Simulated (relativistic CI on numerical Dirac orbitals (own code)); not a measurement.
Fl XLI: q coefficients and field-shift factors

Calculated at this level of theory: Dirac-Coulomb-Breit CI, KLI orbitals optimised for each configuration, derivatives by finite differences, unscaled Slater integrals, QED left out (own radial code, finite nucleus).

Configurations in the expansion (outside the closed core [Kr] 4d10 4f14): 5s2 5p6 5d6, 5s2 5p6 5d5 5f, 5s2 5p4 5d8, 5s2 5p6 5d5 6s, 5s 5p6 5d7, 5s2 5p6 5d4 6s2, 5p6 5d8, 5s 5p6 5d5 6s2. Levels of other configurations are missing.

With x = (α/α₀)² − 1 an excitation energy changes as ω = ω₀ + qx; K = 2q/ω₀ is the relative enhancement. Terms are leading LS components, so labels can repeat. The field-shift factor is F = δν/δ⟨r²⟩ for the transition from the lowest level.

Lowest level 5s2 5p6 5d6 3F_4.

```csv
Level,ω₀ (cm⁻¹),q (cm⁻¹),K,F (GHz/fm²)
5s2 5p6 5d6 3P_2,19777,1997,0.202,-3.37
5s2 5p6 5d6 3P_0,71731,7902,0.22,10.2
5s2 5p6 5d6 5D_3,327222,357400,2.18,162
5s2 5p6 5d6 5D_4,330850,353400,2.14,163
5s2 5p6 5d6 5D_1,339052,357200,2.11,165
5s2 5p6 5d6 3G_5,356851,352800,1.98,165
5s2 5p6 5d6 3H_6,360030,352100,1.96,165
5s2 5p6 5d6 3F_2,371698,355400,1.91,158
5s2 5p6 5d6 3D_3,377693,354800,1.88,170
5s2 5p6 5d6 3P_0,398431,352300,1.77,174
5s2 5p6 5d6 3P_1,413999,357800,1.73,171
5s2 5p6 5d6 1G_4,418041,356800,1.71,171
5s2 5p6 5d6 1D_2,418907,360600,1.72,174
5s2 5p6 5d6 3F_3,420386,354500,1.69,171
5s2 5p6 5d6 5D_2,669529,713100,2.13,320
5s2 5p6 5d6 5D_0,675348,709400,2.1,333
5s2 5p6 5d6 3H_4,689595,709500,2.06,324
5s2 5p6 5d6 5D_3,695110,708400,2.04,326
5s2 5p6 5d6 3H_5,704703,709400,2.01,329
5s2 5p6 5d6 1I_6,717416,707600,1.97,331
5s2 5p6 5d6 3F_3,720402,710900,1.97,334
5s2 5p6 5d6 3D_1,720831,707400,1.96,329
5s2 5p6 5d6 1G_4,732903,706900,1.93,336
```

At this charge energies of transitions that change n are usually good to better than 1 %, and those within a shell (Δn = 0) to a few per cent. Terms inside the open d or f shell come out 10 to 20 % too wide with unscaled integrals.
